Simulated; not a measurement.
Molecule: trans-1,3,3,3-tetrafluoropropene, C3H2F4, net charge 0, singlet state. SMILES: FC(F)(/C=C/F)F
Coordinates optimised at B3LYP-D3(BJ)/def2-TZVP:
```xyz
9

F      2.8496    -0.0447     0.0189
C      1.5647    -0.4097    -0.0039
C      0.5962     0.4864     0.0224
C     -0.8388     0.0938    -0.0026
F     -1.4739     0.6229    -1.0706
F     -1.4896     0.5425     1.0925
F     -1.0159    -1.2415    -0.0535
H      1.4325    -1.4819    -0.0448
H      0.8035     1.5466     0.0633
```
Charge 0, spin multiplicity 1.

Property: vertical triplet-singlet gap (E(triplet) - E(singlet); each state is the SCF solution reached for its spin), in kJ/mol. Valence correlation only, unless marked. Open shells are spin-unrestricted. No spin-orbit coupling. No relativistic terms. Basis-set limits of correlation are two-point, X^-3; Hartree-Fock from the larger set. The bracket is a focal-point correction in the basis named.

```csv
level,program,vertical triplet-singlet gap (kJ/mol)
PBE/def2-TZVPD,unnamed code,433.8
r2SCAN/def2-TZVPD,unnamed code,[?]
PBE0/def2-TZVPD,unnamed code,422.7
CAM-B3LYP/def2-TZVPD,unnamed code,429.8
B2PLYP/def2-TZVPD,unnamed code,[?]
"RI-MP2/CBS(aug-cc-pVTZ,aug-cc-pVQZ)+[CCSD(T)-MP2]/aug-cc-pVTZ",unnamed code,458.6
```

Q: Complete the blanks.

A: 
- r2SCAN/def2-TZVPD, vertical triplet-singlet gap (kJ/mol): 411.5
- B2PLYP/def2-TZVPD, vertical triplet-singlet gap (kJ/mol): 444.6
